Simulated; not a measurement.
Values are calculated unless marked as measured or tabulated.
Kinetic energies: the exact non-interacting value of the Kohn-Sham orbitals and orbital-free approximations, in hartree. Species: Re+ [Xe] 4f14 5d5 6s1; Re2+ [Xe] 4f14 5d5; Au [Xe] 4f14 5d10 6s1; Am [Rn] 5f7 7s2; No2+ [Rn] 5f14. Code: a radial shooting solver on a logarithmic mesh with Libxc functionals. Model: non-relativistic Kohn-Sham, exchange-only B88, spin-polarised, spherical densities, point nucleus. Every spin shell is full or empty, so the densities are truly spherical. Functionals are evaluated on that one density, not self-consistently.

| functional | Re+ | Re2+ | Au | Am | No2+ |
|---|---|---|---|---|---|
| exact | 15784.8 | 15784.3 | 17865.7 | 27696.1 | 32789.4 |
| Thomas-Fermi | 15035 | 15035 | 17036 | 26491 | 31394 |
| von Weizsacker | 5715.0 | 5715.0 | 6351.9 | 9252.4 | 10692 |
| TF + vW | 20750 | 20750 | 23388 | 35743 | 42085 |
| TF + vW/9 | 15670 | 15670 | 17741 | 27519 | 32582 |
| APBEK | 15787 | 15786 | 17872 | 27713 | 32807 |
| revAPBEK | 15809 | 15809 | 17897 | 27747 | 32847 |
| Perdew 92 | 15672 | 15671 | 17743 | 27521 | 32584 |
| Thakkar | 15660 | 15659 | 17725 | 27471 | 32515 |
| Pearson | 15645 | 15644 | 17714 | 27482 | 32540 |
| PG1 | 17789 | 17789 | 20090 | 30914 | 36495 |

Time and hardware: 5 timed runs behind this took 0.4 to 0.49 s of wall time each (median 0.41 s), on one thread (processor not recorded).
